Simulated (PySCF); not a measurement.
Isomers of C3H10FPSi2. Theory: TDDFT B3LYP/def2-SVPD, vertical, gas phase, core orbitals frozen in the response (PySCF). Geometries: GFN2-xTB; one conformer of each isolated species. Triplets are in the Tamm–Dancoff approximation.

A. `C=C(C)[Si@H](F)[SiH2]P`
B. `F[SiH2]P[SiH2]C1CC1`
C. `[SiH2](P)[Si@@H](C1CC1)F`

Lowest singlet levels (six at most, fewer where fewer were computed) with oscillator strengths:

1. 234 nm (f 0.177); 208 nm (f 0.003); 201 nm (f 0.008); 195 nm (f 0.105); 191 nm (f 0.007); 190 nm (f 0.032); T1 4.59 eV
2. 226 nm (f 0.014); 199 nm (f 0.021); 193 nm (f 0.073); 191 nm (f 0.009); 184 nm (f 0.061); 179 nm (f 0.020); T1 5.15 eV
3. 230 nm (f 0.018); 220 nm (f 0.058); 215 nm (f 0.003); 206 nm (f 0.070); 197 nm (f 0.023); 193 nm (f 0.012); T1 4.21 eV

Problem. Match each spectrum to its molecule.

Solution. 1 = C, 2 = B, 3 = A.
- A: S1 at 5.40 eV, HOMO→LUMO (92%); Löwdin shares by element: HOMO phosphorus 65%, silicon 15% or more, hydrogen 14% or more; LUMO silicon 39%, carbon 28% or more (atoms not listed hold the other 33%); HOMO -7.33 and LUMO -1.10 eV.
- B: S1 at 5.49 eV, HOMO→LUMO (98%); Löwdin shares by element: HOMO phosphorus 60%, silicon 21%, hydrogen 6% or more; LUMO silicon 37% or more, hydrogen 20% or more, phosphorus 18% (atoms not listed hold the other 25%); HOMO -7.22 and LUMO -0.68 eV.
- C: S1 at 5.30 eV, HOMO→LUMO (94%); Löwdin shares by element: HOMO phosphorus 49%, silicon 26%, hydrogen 5% or more (atoms not listed hold the other 19%); LUMO silicon 51%, phosphorus 16%, hydrogen 7% or more (atoms not listed hold the other 26%); HOMO -7.07 and LUMO -1.09 eV.
A and B have S1 within 0.10 eV of each other; their strongest listed levels stand at 6.02 eV (f 0.070) and 6.43 eV (f 0.073).
A and C have S1 within 0.11 eV of each other; their strongest listed levels stand at 6.02 eV (f 0.070) and 5.30 eV (f 0.177).

Time and hardware: 3 timed runs behind this (TDDFT B3LYP/def2-SVPD; inputs of 17 atoms) took 42 to 96 s of wall time each, on one thread of Arm Neoverse N1 or Intel Xeon Platinum 8488C. The hosts were shared with other jobs.
